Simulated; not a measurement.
Reaction (substitution at a C–C bond): `CCCF` + `NBCl` → `CNBCl` + `CCF`

Calculated with an electronic-structure code (gas phase, PBE0-D4/def2-TZVP geometries, no zero-point term in ΔE). CCSD(T)/CBS is the MP2 limit (def2-TZVPP, def2-QZVPP) plus CCSD(T) − MP2 in def2-TZVPP, frozen cores. Functionals use def2-TZVPP. HSE06 is defined as in plane-wave codes. Each species was taken in one conformer, which may not be the lowest.

(1) Is it downhill or uphill in electronic energy at CCSD(T)/CBS, and by how much? (An estimate is asked.)

(2) What do these levels give: ωB97X-V, HSE06, BHLYP, CAM-B3LYP, HF/def2-SVP, CCSD(T)/def2-TZVPP? (Estimate.)

Largest T1 diagnostic among the species: 0.011.

Answers

(1) Computed: Uphill: ΔE = +31.1 kJ/mol.

(2) The calculation gave: ωB97X-V 29.6, HSE06 28.6, BHLYP 28.1, CAM-B3LYP 27.7, HF/def2-SVP 25.1, CCSD(T)/def2-TZVPP 30.5 kJ/mol.

At CCSD(T), def2-SVP lies −3.5 kJ/mol from the extrapolated value and def2-TZVPP −0.6 kJ/mol. Leaving LDA and LC-ωPBE aside and taking each functional with its dispersion term where it has one, the values, not all of them listed here, spread over 6.1 kJ/mol, from BLYP-D4 to B97M-V.

Wall-clock times of runs on species here (6 to 11 atoms): LC-wPBE/def2-TZVPP single point, 1.6 s on 4 threads; PBE0-D4/def2-TZVP vibrational analysis (4 runs), 30 s to 2 min each on 2 to 4 threads. The processor was Intel Xeon Platinum 8175M (where recorded). Some hosts were shared, and the program was a development build.
